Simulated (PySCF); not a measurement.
# Telling isomers of C₈H₇NO apart by NMR

Method: geometry from GFN2-xTB, GIAO PBE0/pcSseg-1 shieldings, in PySCF 2.14.0 with density-fitted response routines (non-relativistic, single conformer, equivalent nuclei averaged, no solvent).

Shifts are taken against calculated references (same method and geometry level): $^{1}$H and $^{13}$C against TMS. Where no couplings were computed, multiplicities follow the n + 1 count of equivalent neighbours, and m marks all less simple cases (inequivalent or close neighbours, rings, F or P nearby). Shifts are as computed. Against solution values, carbons near 30 ppm lie about +3 ppm off and those near 130 ppm about +5 ppm. Of 1211 compounds with measured shifts, 218 miss one by over three times the rms of a fit or turn the order of signals round; such compounds aren't used in these exercises. OH and NH positions are gas-phase values without hydrogen bonding to other molecules.

(1) Tabulate the signals of `C#Cc1cc[n+]([O-])c(C)c1`, `Oc1ccn2cccc2c1`, `c1coc(-n2cccc2)c1` and their relative energies.

(2) What is the quickest way to tell C#Cc1cc[n+]([O-])c(C)c1 from Oc1ccn2cccc2c1?

(3) What is the quickest way to tell C#Cc1cc[n+]([O-])c(C)c1 from c1coc(-n2cccc2)c1?

(4) What is the quickest way to tell Oc1ccn2cccc2c1 from c1coc(-n2cccc2)c1?

Results:

(1) 
| SMILES | carbon types | δC | δH | E rel. (kcal/mol) |
| --- | --- | --- | --- | --- |
| C#Cc1cc[n+]([O-])c(C)c1 | 3×C 4×CH 1×CH3 | 154.7, 143.7, 136.5, 134.4, 117.9, 91.4, 86.8, 21.4 | 8.36 (d, 1H), 7.62 (s, 1H), 7.47 (d, 1H), 3.03 (s, 1H), 2.52 (s, 3H) | 69.8 |
| Oc1ccn2cccc2c1 | 2×C 6×CH | 155.7, 137.3, 129.8, 121.8, 111.4, 109.4, 103.2, 101.6 | 7.97 (d, 1H), 7.16 (m, 1H), 7.03 (m, 1H), 6.68 (s, 1H), 6.57 (d, 1H), 6.46 (m, 1H), 4.02 (br s, 1H) | 0.0 |
| c1coc(-n2cccc2)c1 | 1×C 7×CH | 155.5, 139.7, 119.4, 118.7, 116.6, 95.8 | 7.20 (m, 1H), 7.19 (m, 2H), 6.73 (m, 1H), 6.51 (m, 2H), 6.28 (m, 1H) | 16.6 |

Energies are electronic energies at PBE0/pcSseg-1 on these geometries, without zero-point or thermal terms, each for the one conformer computed, which needn't be the lowest.

(2) Both give the same number of carbon signals, but DEPT or the intensities differ. The first has a methyl carbon on an aromatic ring (CH3) at 21.4 ppm, the second an aromatic CH next to a ring nitrogen at 111.4 ppm. Their most deshielded carbons lie at 154.7 and 155.7 ppm.

(3) Count the carbon signals: 8 against 6. The first has an alkyne carbon (C) at 86.8 ppm, the second an aromatic CH at 116.6 ppm. Their most deshielded carbons lie at 154.7 and 155.5 ppm. In the proton spectra the most deshielded non-exchanging signals are 8.36 (d, 1H) and 7.20 (m, 1H).

(4) Count the carbon signals: 8 against 6. The first has a ring-fusion aromatic carbon (C) at 137.3 ppm, the second an aromatic CH next to the ring oxygen at 139.7 ppm. Their most deshielded carbons lie at 155.7 and 155.5 ppm. In the proton spectra the most deshielded non-exchanging signals are 7.97 (d, 1H) and 7.20 (m, 1H).

Run times: 3 timed runs behind this (PBE0/pcSseg-1 NMR shielding; inputs of 17 atoms) needed 69 to 81 s of wall time each, on one thread of AMD EPYC 7R43 or Arm Neoverse N1. The hosts were shared, so the times are rough.
